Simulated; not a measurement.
## A basis-limit estimate, worked out

An elementary step of CH₁₅FOSi₄, closed shell (CH₁₂Si₄ ([CH3][Si]([SiH3])([SiH3])[SiH3]) + H₂O + HF → CH₁₀Si₃ ([CH3][SiH]([SiH3])[SiH3]) + SiH₄O ([OH][SiH3]) + HF; bonds formed: Si1–H8, Si2–O9; bonds broken: Si1–Si2, H8–O9). “Start” is the structure reached by relaxing down from the saddle towards the reactants; PBE0-D4/def2-TZVP structures. The saddle:

| atom | x (Å) | y (Å) | z (Å) |
| --- | --- | --- | --- |
| Si1 | -0.3263 | 0.0615 | -0.4176 |
| Si2 | -0.6112 | -0.3306 | 2.0563 |
| Si3 | 1.6585 | -0.7451 | -1.4838 |
| Si4 | -2.0845 | -1.4920 | -0.5824 |
| C5 | -0.9312 | 1.8251 | -0.6595 |
| H6 | 2.1780 | 1.2561 | 0.2147 |
| F7 | 2.2830 | 0.9810 | -1.2053 |
| H8 | 0.6967 | 0.4064 | 1.0448 |
| O9 | 1.8681 | 1.2763 | 1.1872 |
| H10 | 0.3536 | 0.0001 | 3.1381 |
| H11 | -1.8590 | 0.4406 | 2.2623 |
| H12 | -0.8371 | -1.7957 | 2.0621 |
| H13 | 0.9914 | -2.1249 | -1.6094 |
| H14 | 2.7677 | -1.2065 | -0.5927 |
| H15 | 1.8221 | -0.4898 | -2.9405 |
| H16 | -3.2141 | -1.1967 | 0.3422 |
| H17 | -2.5759 | -1.3677 | -1.9828 |
| H18 | -1.5883 | -2.8660 | -0.3351 |
| H19 | -1.7878 | 2.0733 | -0.0306 |
| H20 | -1.2252 | 1.9415 | -1.7062 |
| H21 | -0.1218 | 2.5303 | -0.4641 |
| H22 | 2.5434 | 0.8228 | 1.7023 |

Basis: def2-TZVPP and def2-QZVPP; cores frozen in the correlated methods.

Energies in eV:

| quantity | saddle | start |
| --- | --- | --- |
| Hartree–Fock, triple zeta (X = 3) | -37460.70511 | -37464.05011 |
| Hartree–Fock, quadruple zeta (X = 4) | -37461.94963 | -37465.28092 |
| MP2 correlation, X = 3 | -34.68217 | -33.65319 |
| MP2 correlation, X = 4 | -37.32335 | -36.26301 |
| CCSD(T) correlation, X = 3 | -38.62076 | -37.67752 |

Q: Work out the barrier at the basis limit: extrapolate Hartree–Fock as E(X) = E∞ + A exp(−7.88 √X) and the MP2 correlation as E(X) = E∞ + B X^−2.97 (the exponents that Neese and Valeev fitted for def2-TZVPP and QZVPP), then add CCSD(T) − MP2 in triple zeta.

A: Each step is linear, so take the differences first (saddle − start): Hartree–Fock 3.34500 (X = 3) and 3.33129 (X = 4); MP2 correlation -1.02898 and -1.06034; CCSD(T) correlation -0.94324.
Two points give E∞ = E(4) + w [E(4) − E(3)], with w = 1/(exp(7.88 (2 − √3)) − 1) = 0.1377 for Hartree–Fock and w = 1/((4/3)^2.97 − 1) = 0.7407 for the correlation.
Hartree–Fock: 3.33129 + 0.1377 × (-0.01371) = 3.3294 eV.
MP2 correlation: -1.06034 + 0.7407 × (-0.03136) = -1.0836 eV.
CCSD(T) − MP2: -0.94324 − (-1.02898) = 0.0857 eV.
Sum: 3.3294 + (-1.0836) + 0.0857 = 2.3315 eV, or 53.77 kcal/mol. Plain CCSD(T) in triple zeta gives 2.4018 eV, so the larger basis shifts the result by -0.0703 eV.

T1 diagnostic: at most 0.015.

Labels in which every atom is bracketed show which atoms are joined, not bond orders.

For scale, one of the runs: CCSD(T)/def2-TZVPP, 471 basis functions, launched by `dft run in.yaml --threads 4 --pin off --events-out ev --progress --plain --max-ram 46080MiB --backend cuda --devices 0, --max-vram 37GiB`. Hardware: 4 CPU threads of an AMD EPYC 7R13 and a share of one NVIDIA H100, shared host. Wall time 32 s; peak host memory 1.1 GiB.
